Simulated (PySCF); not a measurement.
The PySCF input:
```python
from pyscf import gto, scf, dft

mol = gto.M(
    atom='''
Si   -1.195532    0.130926    0.115950
P     1.147384   -0.110878   -0.170900
H    -1.661853   -0.917766   -0.784867
H    -1.355753    1.517756   -0.307738
H    -1.306067   -0.135464    1.550781
H     1.791884   -1.329568   -0.014638
H     2.058474    0.695242    0.496667
''',
    basis='sto-3g',
    charge=1,
    spin=1,
    verbose=4,
)

mf = dft.UKS(mol)
mf.xc = 'wb97m_v'
mf.kernel()
```

### Question
Estimate the number of basis functions that PySCF with WB97M-V/STO-3G returns for this input.

### Answer
23

### Question
What nuclear repulsion energy does WB97M-V/STO-3G give?

### Answer
87.6323 Eh

### Question
Estimate the <S^2> that WB97M-V/STO-3G returns for this input.

### Answer
0.751

### Question
What is the computed Mulliken (on the basis functions themselves) charges in atom order (WB97M-V/STO-3G)?

### Answer
Si1 0.61, P2 0.43, H3 -0.04, H4 -0.04, H5 -0.04, H6 0.04, H7 0.04

### Question
Estimate the HOMO energy that WB97M-V/STO-3G returns for this input.

### Answer
-14.35 eV

### Question
Give the total energy at the level WB97M-V/STO-3G.

### Answer
-626.412049 Ha

These values belong to the state on which the SCF converged, which isn't shown to be the lowest.

### Question
Roughly what does it cost on one core?

### Answer
around 80 core-seconds (rough).
